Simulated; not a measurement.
Born–Oppenheimer molecular dynamics of ClH$_{3}$Sn (5 atoms, charge 0, multiplicity 1). It starts from a relaxed structure.

Computed with RKS PBE-D4/def2-SVPD.

| Item | Value |
| --- | --- |
| ensemble | NVE (velocity Verlet) |
| time step | 0.5 fs |
| steps asked | 150 |
| starting velocities drawn for | 200 K |
| seed | 153790 |

Frames 0.5 fs apart, positions in Å, forces in eV/Å.

Velocities at 10 fs (Å/ps):

```
Sn -1.00 -0.04 0.41
H -2.07 2.44 -8.73
Cl 3.05 0.21 -1.20
H 13.06 -5.46 1.70
H -0.34 0.08 0.27
```

```xyz
5
Properties=species:S:1:pos:R:3:forces:R:3 time_fs=10 energy_less_start_eV=0.035 T=109
Sn -0.078 -0.002 0.028 0.74 0.09 -0.27
H 0.056 0.041 1.733 -0.03 -0.05 0.11
Cl 2.228 0.003 -0.788 -0.42 -0.08 0.19
H -0.609 1.490 -0.624 -0.22 -0.01 -0.04
H -0.747 -1.452 -0.602 -0.07 0.06 0.00
5
Properties=species:S:1:pos:R:3:forces:R:3 time_fs=10.5 energy_less_start_eV=0.039 T=100
Sn -0.079 -0.002 0.028 0.77 0.04 -0.31
H 0.055 0.042 1.729 -0.02 -0.05 0.17
Cl 2.229 0.003 -0.789 -0.43 -0.08 0.20
H -0.603 1.487 -0.623 -0.24 0.04 -0.06
H -0.747 -1.452 -0.601 -0.07 0.06 0.00
5
Properties=species:S:1:pos:R:3:forces:R:3 time_fs=11 energy_less_start_eV=0.042 T=91
Sn -0.079 -0.002 0.029 0.81 -0.01 -0.35
H 0.054 0.043 1.725 -0.02 -0.05 0.23
Cl 2.230 0.003 -0.789 -0.45 -0.08 0.21
H -0.597 1.484 -0.622 -0.26 0.09 -0.08
H -0.748 -1.451 -0.601 -0.07 0.06 0.00
5
Properties=species:S:1:pos:R:3:forces:R:3 time_fs=11.5 energy_less_start_eV=0.046 T=81
Sn -0.080 -0.002 0.029 0.84 -0.05 -0.38
H 0.053 0.044 1.722 -0.01 -0.05 0.28
Cl 2.232 0.003 -0.790 -0.47 -0.09 0.21
H -0.592 1.482 -0.622 -0.28 0.14 -0.11
H -0.748 -1.451 -0.601 -0.07 0.05 0.00
5
Properties=species:S:1:pos:R:3:forces:R:3 time_fs=12 energy_less_start_eV=0.050 T=72
Sn -0.080 -0.002 0.029 0.87 -0.08 -0.41
H 0.051 0.045 1.719 -0.01 -0.05 0.31
Cl 2.233 0.003 -0.790 -0.48 -0.09 0.22
H -0.588 1.480 -0.622 -0.30 0.18 -0.13
H -0.749 -1.450 -0.601 -0.07 0.05 0.00
5
Properties=species:S:1:pos:R:3:forces:R:3 time_fs=12.5 energy_less_start_eV=0.053 T=64
Sn -0.080 -0.002 0.029 0.89 -0.11 -0.43
H 0.050 0.046 1.717 -0.01 -0.06 0.34
Cl 2.235 0.003 -0.791 -0.50 -0.09 0.23
H -0.584 1.478 -0.622 -0.31 0.21 -0.14
H -0.750 -1.450 -0.601 -0.07 0.05 0.00
5
Properties=species:S:1:pos:R:3:forces:R:3 time_fs=13 energy_less_start_eV=0.056 T=57
Sn -0.081 -0.002 0.029 0.91 -0.13 -0.44
H 0.049 0.046 1.716 0.00 -0.06 0.36
Cl 2.236 0.003 -0.792 -0.51 -0.09 0.24
H -0.581 1.477 -0.622 -0.32 0.23 -0.15
H -0.751 -1.449 -0.601 -0.08 0.05 -0.01
5
Properties=species:S:1:pos:R:3:forces:R:3 time_fs=13.5 energy_less_start_eV=0.057 T=52
Sn -0.081 -0.002 0.029 0.93 -0.13 -0.45
H 0.048 0.047 1.716 0.00 -0.06 0.37
Cl 2.237 0.004 -0.792 -0.53 -0.10 0.24
H -0.579 1.476 -0.623 -0.33 0.24 -0.15
H -0.753 -1.448 -0.601 -0.08 0.04 -0.01
5
Properties=species:S:1:pos:R:3:forces:R:3 time_fs=14 energy_less_start_eV=0.059 T=49
Sn -0.082 -0.002 0.030 0.95 -0.13 -0.45
H 0.046 0.047 1.717 0.00 -0.06 0.36
Cl 2.239 0.004 -0.793 -0.54 -0.10 0.25
H -0.578 1.476 -0.624 -0.33 0.24 -0.15
H -0.754 -1.447 -0.601 -0.08 0.04 -0.01
5
Properties=species:S:1:pos:R:3:forces:R:3 time_fs=14.5 energy_less_start_eV=0.059 T=48
Sn -0.082 -0.002 0.030 0.96 -0.11 -0.44
H 0.045 0.047 1.718 0.00 -0.06 0.34
Cl 2.240 0.004 -0.793 -0.56 -0.10 0.25
H -0.577 1.477 -0.625 -0.32 0.23 -0.15
H -0.756 -1.446 -0.601 -0.08 0.03 -0.01
5
Properties=species:S:1:pos:R:3:forces:R:3 time_fs=15 energy_less_start_eV=0.059 T=49
Sn -0.082 -0.002 0.030 0.97 -0.08 -0.42
H 0.044 0.047 1.721 0.00 -0.06 0.31
Cl 2.241 0.004 -0.793 -0.57 -0.10 0.26
H -0.577 1.478 -0.627 -0.31 0.21 -0.14
H -0.758 -1.445 -0.600 -0.07 0.03 -0.01
5
Properties=species:S:1:pos:R:3:forces:R:3 time_fs=15.5 energy_less_start_eV=0.058 T=51
Sn -0.083 -0.002 0.030 0.97 -0.05 -0.40
H 0.043 0.047 1.724 -0.01 -0.05 0.27
Cl 2.242 0.004 -0.794 -0.59 -0.10 0.27
H -0.578 1.479 -0.630 -0.30 0.18 -0.12
H -0.760 -1.444 -0.600 -0.07 0.02 -0.01
```

Of the whole run (75 fs, mean temperature of the second half 111 K): The conserved energy stayed within 0.021 meV per atom of its start (net change 0.015 meV per atom), so the integration is sound. Over the second half the temperature averaged 0.55 of the 200 K drawn at the start: a run that starts near a minimum puts about half its kinetic energy into the potential. A run of 0.075 ps of so small a system gives no equilibrium averages.

Run time: 4.8 min on 1 thread of Arm Neoverse V1, with other jobs on the host, peak memory 0.14 GiB.
